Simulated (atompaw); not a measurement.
Building the PAW (atompaw) potential for polonium (Po) (PBEsol, scalar-relativistic).

* Element: polonium (Po)
* Generator: atompaw 4.2.0.5
* Type: PAW
* Functional: PBEsol
* Relativity: scalar-relativistic
* Frozen core: [Xe] 4f14 5d10
* Valence charge: 6
* Reference configuration: 6s2 6p4
* Partial waves: 6s (bound): rc 2.45 bohr; 6s channel at -0.4 Ry: rc 1.95 bohr; 6p (bound): rc 2.45 bohr; 6p channel at 3.25 Ry: rc 2.45 bohr
* Local potential: ultrasoft scheme with l = 2 at 0 Ry, radius 2.20 bohr
* Core correction: smooth core density matched at 2.10 bohr
* Augmentation charge: sinc compensation charge, radius 1.58 bohr; PAW radius 2.45 bohr; waves and projectors: custom polynom gramschmidtortho

All-electron outer shells of the reference configuration (PBEsol, scalar-relativistic, ld1.x):

```csv
shell,level (eV),outermost node (bohr),outermost maximum (bohr)
5p,-106.14,0.47,0.83
5d,-33.20,0.50,0.99
6s,-16.97,0.96,1.79
6p,-5.65,1.11,2.30
```

**Question.** Estimate the cutoffs (Ry, on a coarse ladder) from which the occupation-weighted sum of valence levels, in a spherical-Bessel basis at the reference potential, stays within 10 and 1 mRy of its value at 400 Ry.

**Answer.** 6 Ry and 15 Ry.

**Question.** What does a ghost test show?

**Answer.** No extra level below or beside the all-electron valence levels (s, p, d, f tested).

**Question.** Is the overlap operator S = 1 + Σ q|β⟩⟨β| positive definite (Bessel basis up to 400 Ry)?

**Answer.** Barely: its lowest eigenvalue is 0.009 (s channel).

**Question.** Which valence shell sets the plane-wave cutoff?

**Answer.** 6p: its level needs 10 Ry to come within 1 mRy, against 8 Ry for 6s.

Cost: the atompaw run behind this took 14 s (wall time) on one thread (processor not recorded).
